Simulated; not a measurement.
C8H12Cl2FeN4 (relaxed from a model of cis-FeCl2(NCMe)4, whose bonding it doesn't keep). Total charge 0; quintet. Geometry PBE-D4/def2-SVP; atoms count from 1.

```xyz
27

C     0.9057   -0.4393    1.4279
C     1.7646    0.3311    2.3027
C    -0.4856    2.2785    0.1683
C     0.3475    2.2591   -1.0218
C    -3.2687   -0.3385    0.7026
C    -4.0586    0.6693    1.3805
C     2.8504   -0.8027   -1.3285
C     2.4744   -1.9829   -2.0886
Cl   -0.7579   -0.6690   -2.6628
Cl   -0.4597   -3.9943   -0.7380
Fe   -0.9264   -1.8417   -0.7601
N     0.2398   -1.0282    0.6675
N    -1.1652    2.2641    1.1237
N    -2.5560   -1.1008    0.1715
N     3.1285    0.1550   -0.7120
H     2.0589   -0.2675    3.1878
H     1.2264    1.2411    2.6391
H     2.6715    0.6186    1.7290
H    -0.0449    1.4902   -1.7253
H     1.3890    1.9722   -0.7679
H     0.3486    3.2521   -1.5117
H    -4.4876    0.2578    2.3152
H    -4.8848    1.0263    0.7332
H    -3.3793    1.5165    1.6233
H     1.7084   -1.7005   -2.8405
H     2.0031   -2.7405   -1.4265
H     3.3581   -2.4259   -2.5886
```

Single mean-field runs in def2-TZVP are fitted with def2-universal-jkfit. In the quintet geometry the species has come apart into loosely held pieces.

(1) Estimate the Mulliken populations from the PBE0/def2-TZVP orbitals of the program.

(2) Where does the spin sit?

(3) And the Mayer bond orders between heavy atoms (over 0.3)?

Results:

(1) 
```csv
atom,charge (e),spin (α − β),d electrons
C1,-0.06,0.00,–
C2,-0.27,0.00,–
C3,-0.13,0.00,–
C4,-0.24,0.00,–
C5,-0.03,0.02,–
C6,-0.26,0.00,–
C7,-0.11,0.00,–
C8,-0.24,0.00,–
Cl9,-0.52,0.10,–
Cl10,-0.50,0.13,–
Fe11,0.54,3.74,6.37
N12,0.00,0.00,–
N13,-0.17,0.00,–
N14,0.00,-0.01,–
N15,-0.18,0.00,–
H16,0.18,0.00,–
H17,0.19,0.00,–
H18,0.21,0.00,–
H19,0.17,0.00,–
H20,0.18,0.00,–
H21,0.16,0.00,–
H22,0.17,0.00,–
H23,0.17,0.00,–
H24,0.21,0.00,–
H25,0.18,0.00,–
H26,0.17,0.00,–
H27,0.16,0.00,–
```
Mulliken values depend strongly on the basis.

(2) Summed by element: C 0.02, Cl 0.23, Fe 3.74, N 0.00, H 0.00, of 4 unpaired in all. Largest on single atoms: Fe11 3.74, Cl10 0.13, Cl9 0.10.

(3) Cl9–Fe11 0.77 (2.24 Å); Cl10–Fe11 0.88 (2.20 Å); Fe11–N12 0.48 (2.01 Å); Fe11–N14 0.51 (2.02 Å); C1–C2 0.99 (1.45 Å); C1–N12 2.64 (1.17 Å); C3–C4 0.99 (1.45 Å); C3–N13 2.90 (1.17 Å); C5–C6 1.00 (1.45 Å); C5–N14 2.66 (1.17 Å); C7–C8 0.98 (1.45 Å); C7–N15 2.90 (1.17 Å).
